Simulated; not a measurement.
Dynamic dipole polarisability and lines of the thorium ion Th4+, [Rn]. All-electron calculation, scalar-relativistic Kohn-Sham, LB94 model potential, spin-polarised, spherical densities, finite nucleus; Fermi nuclear charge, rms radius of each element as measured or else 0.836 A^(1/3) + 0.57 fm. Program: a radial shooting solver on a logarithmic mesh with Libxc functionals. Time-dependent linear response with the Hartree and adiabatic LDA kernel, continuum included through the Sternheimer equations, no spin-orbit coupling, so fine structure and intercombination lines are absent. Lines are the poles of the dipole polarisability below minus the highest occupied eigenvalue, found on a grid refined at the orbital gaps; the lowest seven at most are given, and weak or close lines can be missed. The first line takes the name of the lowest orbital gap if no other gap lies below it; otherwise a line is named after a gap within 0.6 % of it, if that gap stands alone.

photon energy (eV),alpha (bohr^3)
0,7.735
3.052,7.815
7.122,8.195
11.191,8.996
15.261,10.53
19.331,13.72
23.400,22.77
27.470,159.1
31.539,-22.47
35.609,-8.347
39.679,-2.827
43.748,-7.139
47.818,-2.163
51.888,-1.897
55.957,-1.710
60.027,-4.955

Lines (eV, oscillator strength): 25.787 (48.08 nm, 6p-7s), f = 0.0558; 28.043 (44.21 nm, unassigned), f = 6.78; 42.349 (29.28 nm, unassigned), f = 0.626; 49.136 (25.23 nm, unassigned), f = 0.0433; 49.281 (25.16 nm, unassigned), f = 0.126; 52.978 (23.40 nm, 6p-9d), f = 0.0281. Higher lines, where found, are left out when the end of the mesh affects them. Those listed give 88 % of the static polarisability (sum of f/w^2). Orbital energy gaps for comparison: 6p-6d 23.501 eV; 6p-7s 25.790 eV; 6p-7d 41.618 eV; 6p-8s 42.009 eV; 6p-8d 49.040 eV. At laser wavelengths: 1550 nm 7.740, 1064 nm 7.747, 780 nm 7.756, 532 nm 7.781, 355 nm 7.840, 266 nm 7.925, 193 nm 8.104 bohr^3.

The run behind this took 36 s (wall time) on one thread (processor not recorded).
